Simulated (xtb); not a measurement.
H$_{3}$B$_{3}$Cl$_{3}$N$_{3}$, triplet, geometry from GFN2-xTB (a higher spin typed on purpose: for a closed-shell molecule this is an excited state). Base run: GFN2-xTB (xtb).

Geometry (Å):
```xyz
12

Cl    -1.1065    -1.8429    -1.6477
B     -0.9595    -1.4612     0.2622
N     -1.5631    -0.1128     0.4098
B     -0.8168     1.0714     0.3964
Cl    -1.5833     2.6231     0.5545
N      0.6092     0.9876     0.3206
B      1.2913    -0.2597     0.2871
Cl     3.0285    -0.3224     0.3213
N      0.5361    -1.4441     0.3061
H     -2.5675    -0.0560     0.4911
H      1.1473     1.8410     0.3634
H      1.0117    -2.3345     0.2847
```
Charge 0, spin multiplicity 3.
All else is at xtb's defaults.
Base energy -27.77546 Eh.

The base run was repeated with changes; each row names its change, and settings that it needs were set with it.

| change | ΔE vs base (eV) | SCF cycles | dipole (D) |
|---|---|---|---|
| base | 0.00 | 18 | 1.00 |
| charge = 1; multiplicity = 2 | 10.79 | 28 | - |
| charge = 1; multiplicity = 4 | 13.79 | 28 | - |
| charge = 0; multiplicity = 1 | -2.80 | 16 | 3.54 |
| charge = 2; multiplicity = 3 | 29.16 | 29 | - |
| charge = -1; multiplicity = 2 | -8.67 | 16 | - |
| charge = 0; multiplicity = 7 | 14.17 | 25 | 0.99 |
| charge = 0; multiplicity = 5 | 6.01 | 26 | 1.03 |

All states are at the same geometry, so the differences are vertical. In GFN-xTB differences between charges lack an empirical shift and aren't ionisation energies, and spin states lack spin polarisation.
